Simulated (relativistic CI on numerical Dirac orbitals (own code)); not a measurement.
Hs⁶⁴⁺: sensitivity of the levels to the model

Base calculation: Dirac-Coulomb-Breit CI, separate exchange-only KLI orbitals for each configuration, QED by a radiative potential, unscaled Slater integrals.

Configurations in the expansion (outside the closed core [Ar] 3d10): 4s²4p⁶4d⁸, 4s²4p⁶4d⁷4f, 4s²4p⁵4d⁹, 4s²4p⁵4d⁸4f, 4s4p⁶4d⁹, 4s4p⁶4d⁸4f, 4s²4p⁶4d⁷5s, 4s²4p⁶4d⁶4f5s, 4s²4p⁶4d⁷5p, 4s²4p⁵4d⁸5s, 4s²4p⁶4d⁷5f, 4s²4p⁶4d⁶5s5p, 4p⁶4d⁹4f, 4s²4p⁶4d⁷6p, 4s4p⁶4d⁸5p, 4p⁶4d⁹5p, 4p⁶4d¹⁰, 4p⁵4d¹⁰4f, 4p⁶4d⁹5s, 4p⁵4d¹⁰5s, 4p⁵4d⁹4f5s. Double excitations out of closed p, d and f shells are left out; levels of such configurations are missing from the list, as are those of other unlisted configurations, and high levels can miss mixing partners.

Variants: (1) configuration mixing switched off; (2) one mean potential for all configurations. Shifts of the energy above 4s²4p⁶4d⁸ ³F4, in eV, for the lowest level and the first level of each name with at least 55 % of one term (blank where a level changes its place among those of its configuration and J or its character, or is not in the variant):

```tsv
Level	Base	Δ(1)	Δ(2)
4s²4p⁶4d⁸ ³F4	0.000	0.000	0.000
4s²4p⁶4d⁸ ¹S0	21.870	-1.161	-0.004
4s²4p⁶4d⁸ ³F3	125.053	-0.423	+0.005
4s²4p⁶4d⁸ ³P1	135.015	-0.602	+0.004
4s²4p⁶4d⁸ ¹G4	135.054	-0.279	+0.004
4s²4p⁶4d⁸ ³F2	255.395	-0.855	+0.010
4s²4p⁶4d⁸ ³P0	272.728	-1.427	+0.007
4s²4p⁶4d⁷4f ³D°1	364.618	-2.781	-0.304
4s²4p⁶4d⁷4f ³P°0	372.375	-3.428	-0.301
4s²4p⁵4d⁹ ³F°4	448.903	+1.273	-0.296
4s²4p⁶4d⁷4f ⁵D°0	484.060	-3.044	-0.315
```

At this charge energies of transitions that change n are usually good to better than 1 %, and those within a shell (Δn = 0) to a few per cent.

Ionisation energy from the two ground configurations alone: base 4515.63 eV. The NIST ASD value (theoretical) is 4516 eV.

LS names give the leading component of a level, which can be under half, so a name can repeat, a term be missing and a line seem to break the LS rules.

Cost: 3 timed runs behind this took 3.8 to 4.6 s of wall time each, on one thread of Arm Neoverse N1. The hosts were shared with other jobs, which can slow a run.
